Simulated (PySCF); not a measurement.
This PySCF input asks for the NMR shieldings of `InChI=1S/C4H13NS2Si/c1-4(3-6)7-8-5-2/h4-6H,3,8H2,1-2H3/t4-/m0/s1`; the geometry comes from GFN2-xTB.

```python
import basis_set_exchange as bse
import numpy as np
from pyscf import gto, dft
from pyscf.prop import nmr

atoms = """
C    -3.887612    0.549557    0.942818
N    -2.588838    0.938710    0.459079
Si   -1.248042   -0.107361    0.481234
S     0.284154    1.036511   -0.485902
C     1.662907   -0.181389   -0.396021
C     1.713102   -0.991940   -1.681227
C     2.968130    0.562607   -0.164481
S     3.075248    1.285536    1.503980
H    -4.509624    0.111434    0.155470
H    -4.411622    1.411353    1.358868
H    -3.759876   -0.192337    1.727010
H    -2.628292    1.690072   -0.212417
H    -0.839894   -0.365365    1.860795
H    -1.375269   -1.377468   -0.246438
H     1.458566   -0.831743    0.457331
H     0.761579   -1.490566   -1.850220
H     1.913652   -0.335879   -2.525391
H     2.497162   -1.745244   -1.624429
H     3.812374   -0.124441   -0.232704
H     3.090505    1.362994   -0.894414
H     2.002768    2.060663    1.366587
"""
names = dict.fromkeys(["C", "N", "Si", "S", "H"], "pcSseg-1")
basis = {el: gto.basis.parse(bse.get_basis(n, elements=[el], fmt="nwchem")) for el, n in names.items()}
mol = gto.M(atom=atoms, basis=basis, charge=0, verbose=0)
mf = dft.RKS(mol, xc="PBE0")
mf.grids.level = 2
mf.grids.alignment = dft.numint.BLKSIZE   # the property module wants whole blocks of grid points
mf.conv_tol = 1e-9
mf.kernel()

calc = nmr.RKS(mf)   # GIAO
C = mf.mo_coeff
Co = C[:, mf.mo_occ > 0]
resp = mf.gen_response(singlet=True, hermi=2)
def vind(x):   # induced exchange potential for any number of trial vectors
    d = np.einsum("pi,xij,qj->xpq", C, 2 * x.reshape(-1, C.shape[1], Co.shape[1]), Co, optimize=True)
    return np.einsum("xpq,pi,qj->xij", resp(d - d.transpose(0, 2, 1)), C, Co, optimize=True).ravel()
mo1, _ = nmr.rhf.solve_mo1(calc, with_cphf=vind)
sigma = calc.kernel(mo1)
for i, s in enumerate(sigma):   # ppm
    w = np.linalg.eigvalsh((s + s.T) / 2)
    print("%2d %-2s iso %8.1f  s11 %8.1f  s22 %8.1f  s33 %8.1f" % (i, mol.atom_pure_symbol(i), w.mean(), *w))
```

Question: What are the results?

Answer: 
```
 0 C  iso    155.5  s11    131.0  s22    147.8  s33    187.8
 1 N  iso    260.0  s11    214.9  s22    266.0  s33    299.0
 2 Si iso    374.8  s11    328.3  s22    360.2  s33    435.9
 3 S  iso    645.1  s11    499.2  s22    518.8  s33    917.4
 4 C  iso    137.2  s11    116.9  s22    136.8  s33    157.9
 5 C  iso    158.7  s11    134.7  s22    155.8  s33    185.6
 6 C  iso    147.3  s11    124.5  s22    146.0  s33    171.3
 7 S  iso    597.9  s11    445.7  s22    546.5  s33    801.6
 8 H  iso     28.7  s11     23.1  s22     26.7  s33     36.4
 9 H  iso     28.7  s11     23.3  s22     26.5  s33     36.4
10 H  iso     29.2  s11     24.9  s22     27.4  s33     35.4
11 H  iso     31.8  s11     21.0  s22     33.2  s33     41.3
12 H  iso     26.4  s11     22.6  s22     25.8  s33     30.9
13 H  iso     26.3  s11     22.1  s22     26.1  s33     30.8
14 H  iso     29.3  s11     26.7  s22     27.9  s33     33.4
15 H  iso     30.0  s11     24.4  s22     29.6  s33     36.2
16 H  iso     30.4  s11     27.2  s22     28.0  s33     35.9
17 H  iso     30.4  s11     25.4  s22     27.6  s33     38.4
18 H  iso     29.4  s11     22.9  s22     29.2  s33     36.2
19 H  iso     29.1  s11     23.7  s22     29.1  s33     34.6
20 H  iso     28.5  s11     19.7  s22     30.1  s33     35.7
```

These numbers come from an equivalent density-fitted implementation of the same equations, which agrees with the script to about 0.01 ppm for H and up to a few tenths of a ppm for heavy atoms, so last digits may differ.

Question: Turn these shieldings into chemical shifts. Chemical shifts δ = σref − σ; ¹³C (σ = 186.93 ppm), ²⁹Si (σ = 349.16 ppm), ¹H (σ = 31.72 ppm) vs TMS; ¹⁵N (σ = 267.73 ppm) against NH3; ³³S (σ = 503.73 ppm) against CS2, all at this level.

Answer: Averaging equivalent atoms: C 4: 49.7; C 6: 39.6; C 0: 31.4; C 5: 28.2; N 1: 7.8; Si 2: -25.6; S 7: -94; S 3: -141; H 13: 5.39; H 12: 5.28; H 20: 3.21; H 8/9/10: 2.82; H 19: 2.58; H 14: 2.39; H 18: 2.29; H 15/16/17: 1.42; H 11: -0.11 ppm. Experimental scales use liquid or dissolved standards, which lie at an offset from isolated NH3 (liquid NH3: subtract about 20 ppm).

Size and cost of the density-fitted run: 222 basis functions, 72 s wall time on 1 thread of an Arm Neoverse N1, shared host; peak memory 1.1 GiB.
